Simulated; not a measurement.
trans-MoCpMe(CO)2(P(NMe2)3) (C₁₄H₂₆MoN₃O₂P), 47 atoms. Hardware: 4 threads of AMD EPYC 7R13 on a shared host and a share (37 GiB) of an NVIDIA H100 80GB HBM3.

In the def2 sets Mo takes a core potential; there is no spin–orbit coupling. Correlated methods freeze 24 core orbitals; core or outer-core shells of Mo are correlated, in sets that lack core-valence functions. Single mean-field runs in def2-SVP, def2-TZVP are fitted with def2-universal-jkfit.

Task: How many basis functions does each of these runs have, and roughly what does it cost? r2SCAN-D4/def2-TZVP, charge 0 singlet, energy, from earlier orbitals; r2SCAN-D4/def2-SVP, charge 0 singlet, relaxation, 9 steps; MP2/def2-SVP, charge 0 singlet, energy, from earlier orbitals; PBE-D4/def2-TZVP, charge 0 singlet, energy and forces, from earlier orbitals; PBE0-D4/def2-TZVP, charge 0 singlet, energy, from earlier orbitals; BHLYP-D4/def2-TZVP, charge 0 singlet, energy, from earlier orbitals; PBE0-D4/def2-SVP, charge 0 singlet, energy, from earlier orbitals; PBE-D4/def2-SVP, charge 0 singlet, energy, from earlier orbitals.

Result: Other jobs shared the machine, so times can vary by a factor of up to 3.

```csv
run,functions,fitting or Cholesky vectors,wall time,peak host memory (GiB)
"PBE0-D4/def2-SVP, charge 0 singlet, energy, from earlier orbitals",445,2286,2.5 s,0.88
"PBE-D4/def2-SVP, charge 0 singlet, energy, from earlier orbitals",445,2286,2.7 s,0.89
"MP2/def2-SVP, charge 0 singlet, energy, from earlier orbitals",445,4558,3.6 s,1.1
"BHLYP-D4/def2-TZVP, charge 0 singlet, energy, from earlier orbitals",822,2286,3.8 s,1.1
"PBE0-D4/def2-TZVP, charge 0 singlet, energy, from earlier orbitals",822,2286,5 s,1.1
"PBE-D4/def2-TZVP, charge 0 singlet, energy and forces, from earlier orbitals",822,2286,5.5 s,1.1
"r2SCAN-D4/def2-TZVP, charge 0 singlet, energy, from earlier orbitals",822,2286,5.5 s,1.1
"r2SCAN-D4/def2-SVP, charge 0 singlet, relaxation, 9 steps",445,2286,33 s,0.97
```
